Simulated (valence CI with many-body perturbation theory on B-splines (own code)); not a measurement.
# E1 transitions of Og86+

Method: configuration interaction combined with many-body perturbation theory (CI+MBPT): four valence electrons over a frozen Dirac-Fock core [Ar] 3d10, a basis of 11 s, 11 p, 10 d, 8 f, 5 g, 2 h functions for each j, with the one-electron correlation potential Σ1, the two-electron term Σ2, the three-electron term Σ3, Breit, model QED; selected CI, second order for the rest, scaled by the run's own slope (own B-spline code, finite nucleus).

The last digits are not significant, and no measured levels were compared; by estimate large intervals hold to a few tenths of a per cent, small ones and those within an open d or f shell to about a per cent. Among the levels kept, up to 260 cm⁻¹ of a level comes from second order outside the variational space, and about a tenth of that is noise between levels of different J, which matters for small intervals. The list stops below the first excitations out of the core. The start configuration was taken from a lighter ion of the sequence.

Lines 201 to 250 of 528 in falling wavelength, among levels below 28030 × 10³ cm⁻¹, chosen from the strongest by gf and those to the six lowest levels. Wavelengths and rates use the calculated energies. Electric multipoles are in the length gauge with retardation, E1 and E2 with the static RPA response of the core. Weak lines are less certain than strong ones. Lines between different terms over intervals too small for the method are left out, as are lines whose strength nearly cancels. The highest levels of a list are the least certain.

Levels are named by their leading jj configuration (3d3/2^4 stands for four electrons in 3d with j = 3/2), which in mixed levels can hold well under half, so a name can repeat and another be missing. Letters in brackets count levels of one name in rising energy.

```csv
λ vac (Å),Upper,Lower,A (s⁻¹),S (a.u.) with core polarisation,S without
36.01,(4s^2 4p1/2 4f5/2) J=2,(4s^2 4p1/2 4d5/2) J=2,2.30e+10,2.64e-03,2.73e-03
35.97,(4s 4p1/2 4p3/2 4d3/2) J=2 [d],(4s 4p1/2 4p3/2^2) J=1 [a],1.32e+10,1.51e-03,1.57e-03
35.64,(4s 4p1/2 4p3/2 4d3/2) J=0 [b],(4s 4p1/2 4p3/2^2) J=1 [a],9.44e+10,2.11e-03,2.18e-03
35.51,(4s^2 4p1/2 4d3/2) J=1,(4s^2 4p1/2 4p3/2) J=2,2.63e+08,1.74e-05,1.67e-05
35.32,(4s 4p1/2 4p3/2 4d3/2) J=2 [b],(4s 4p1/2 4p3/2^2) J=2 [a],2.99e+09,3.25e-04,3.34e-04
35.29,(4s^2 4d3/2^2) J=0,(4s^2 4p3/2 4d3/2) J=1,1.26e+11,2.74e-03,2.84e-03
34.89,(4s 4p1/2 4p3/2 4d3/2) J=3 [b],(4s 4p1/2 4p3/2^2) J=2 [a],9.39e+09,1.38e-03,1.43e-03
34.82,(4s^2 4p1/2 4d3/2) J=1,(4s^2 4p1/2 4p3/2) J=1,6.04e+10,3.78e-03,3.91e-03
34.63,(4s 4p1/2 4p3/2 4d3/2) J=1 [b],(4s 4p1/2 4p3/2^2) J=2 [a],8.05e+09,4.95e-04,5.16e-04
34.48,(4s 4p1/2 4p3/2 4d3/2) J=1 [d],(4s 4p1/2 4p3/2^2) J=0,1.24e+10,7.51e-04,7.78e-04
34.31,(4s 4p1/2 4p3/2 4d3/2) J=2 [c],(4s 4p1/2 4p3/2^2) J=2 [a],6.82e+08,6.80e-05,6.88e-05
34.20,(4s 4p1/2 4p3/2 4d3/2) J=1 [c],(4s 4p1/2 4p3/2^2) J=2 [a],3.32e+10,1.97e-03,2.04e-03
34.18,(4s 4p1/2 4p3/2 4d3/2) J=3 [c],(4s 4p1/2 4p3/2^2) J=2 [a],6.96e+09,9.60e-04,9.98e-04
33.47,(4s 4p1/2 4p3/2 4d3/2) J=2 [d],(4s 4p1/2 4p3/2^2) J=3,1.13e+09,1.05e-04,1.06e-04
32.03,(4s 4p1/2 4p3/2 4d3/2) J=1 [d],(4s 4p1/2 4p3/2^2) J=2 [a],1.36e+10,6.60e-04,6.82e-04
31.87,(4s 4p1/2 4p3/2 4d3/2) J=2 [d],(4s 4p1/2 4p3/2^2) J=2 [a],1.27e+10,1.01e-03,1.05e-03
31.81,(4s 4p1/2 4p3/2 4d5/2) J=4 [a],(4s^2 4p3/2 4d3/2) J=3,4.21e+08,6.02e-05,6.21e-05
30.61,(4s 4p1/2^2 4f7/2) J=3,(4s 4p1/2^2 4d5/2) J=2,8.32e+11,8.24e-02,8.52e-02
30.42,(4s^2 4p1/2 4f7/2) J=3,(4s^2 4p1/2 4d5/2) J=3,7.22e+10,7.02e-03,7.28e-03
30.33,(4s^2 4p1/2 4f7/2) J=4,(4s^2 4p1/2 4d5/2) J=3,8.45e+11,1.05e-01,1.08e-01
30.33,(4s 4p1/2 4p3/2 4d5/2) J=2 [a],(4s^2 4p3/2 4d3/2) J=1,2.48e+09,1.71e-04,1.77e-04
30.21,(4s^2 4p1/2 4f7/2) J=3,(4s^2 4p1/2 4d5/2) J=2,9.69e+11,9.22e-02,9.54e-02
30.08,(4s 4p1/2^2 4f7/2) J=4,(4s 4p1/2^2 4d5/2) J=3,7.74e+11,9.36e-02,9.66e-02
29.50,(4s 4p1/2^2 4f7/2) J=3,(4s 4p1/2^2 4d5/2) J=3,6.55e+10,5.81e-03,6.02e-03
29.24,(4s 4p1/2 4p3/2 4d5/2) J=3 [a],(4s^2 4p3/2 4d3/2) J=2,3.53e+09,3.05e-04,3.15e-04
28.91,(4s 4p1/2 4p3/2 4d5/2) J=3 [b],(4s^2 4p3/2 4d3/2) J=3,1.47e+09,1.23e-04,1.28e-04
28.83,(4s 4p1/2 4p3/2 4d5/2) J=1 [a],(4s^2 4p3/2 4d3/2) J=1,1.00e+09,3.56e-05,3.65e-05
28.82,(4s 4p1/2 4p3/2 4d5/2) J=1 [a],(4s^2 4p3/2 4d3/2) J=0,6.96e+09,2.47e-04,2.55e-04
28.59,(4s 4p1/2 4p3/2 4d5/2) J=4 [b],(4s^2 4p3/2 4d3/2) J=3,4.77e+09,4.96e-04,5.10e-04
28.54,(4s 4p1/2 4p3/2 4d5/2) J=2 [b],(4s^2 4p3/2 4d3/2) J=1,1.11e+09,6.35e-05,6.47e-05
28.53,(4s 4p1/2 4p3/2 4d5/2) J=1 [a],(4s^2 4p3/2 4d3/2) J=2,3.76e+09,1.30e-04,1.35e-04
28.44,(4s 4p1/2 4p3/2 4d5/2) J=2 [b],(4s^2 4p3/2 4d3/2) J=3,1.34e+09,7.61e-05,7.90e-05
28.30,(4s 4p1/2^2 4d5/2) J=2,(4s^2 4p1/2 4d3/2) J=1,1.50e+10,8.41e-04,8.66e-04
28.25,(4s 4p1/2 4p3/2 4d5/2) J=2 [b],(4s^2 4p3/2 4d3/2) J=2,1.01e+10,5.60e-04,5.78e-04
28.13,(4s 4p1/2 4p3/2 4d5/2) J=3 [c],(4s^2 4p3/2 4d3/2) J=3,4.00e+09,3.08e-04,3.19e-04
27.94,(4s 4p1/2 4p3/2 4d5/2) J=3 [c],(4s^2 4p3/2 4d3/2) J=2,1.02e+09,7.71e-05,8.00e-05
27.85,(4s 4p1/2 4p3/2 4d5/2) J=4 [c],(4s^2 4p3/2 4d3/2) J=3,1.30e+09,1.24e-04,1.29e-04
27.83,(4s 4p1/2 4p3/2 4d5/2) J=1 [b],(4s^2 4p3/2 4d3/2) J=1,3.34e+09,1.07e-04,1.10e-04
27.56,(4s 4p1/2 4p3/2 4d5/2) J=1 [b],(4s^2 4p3/2 4d3/2) J=2,5.82e+09,1.80e-04,1.87e-04
27.09,(4s 4p1/2 4p3/2 4d5/2) J=1 [c],(4s^2 4p3/2 4d3/2) J=1,2.40e+09,7.06e-05,7.28e-05
27.08,(4s 4p1/2 4p3/2 4d5/2) J=0,(4s^2 4p3/2 4d3/2) J=1,1.69e+10,1.65e-04,1.72e-04
26.95,(4s 4p1/2^2 4d5/2) J=3,(4s^2 4p1/2 4d3/2) J=2,8.75e+08,5.91e-05,6.11e-05
26.83,(4s 4p1/2 4p3/2 4d5/2) J=1 [c],(4s^2 4p3/2 4d3/2) J=2,2.25e+09,6.43e-05,6.66e-05
26.76,(4s 4p1/2 4p3/2 4d5/2) J=3 [d],(4s^2 4p3/2 4d3/2) J=3,6.14e+09,4.07e-04,4.21e-04
26.69,(4s 4p1/2 4p3/2 4d5/2) J=2 [d],(4s^2 4p3/2 4d3/2) J=1,5.44e+09,2.55e-04,2.65e-04
26.60,(4s 4p1/2 4p3/2 4d5/2) J=2 [d],(4s^2 4p3/2 4d3/2) J=3,2.26e+09,1.05e-04,1.09e-04
26.59,(4s 4p1/2 4p3/2 4d5/2) J=3 [d],(4s^2 4p3/2 4d3/2) J=2,9.96e+09,6.47e-04,6.67e-04
26.43,(4s 4p1/2 4p3/2 4d5/2) J=2 [d],(4s^2 4p3/2 4d3/2) J=2,2.72e+09,1.24e-04,1.29e-04
26.08,(4s 4p1/2^2 4d5/2) J=2,(4s^2 4p1/2 4d3/2) J=2,1.88e+09,8.23e-05,8.62e-05
24.42,(4s 4p1/2 4p3/2 4d5/2) J=2 [a],(4s 4p1/2 4p3/2^2) J=2 [b],2.13e+10,7.67e-04,7.93e-04
```

Timing: the calculation behind this took 67 s of wall time on one thread of AMD EPYC 9R45 (Zen 5). The host was shared with other jobs, which can slow a run.
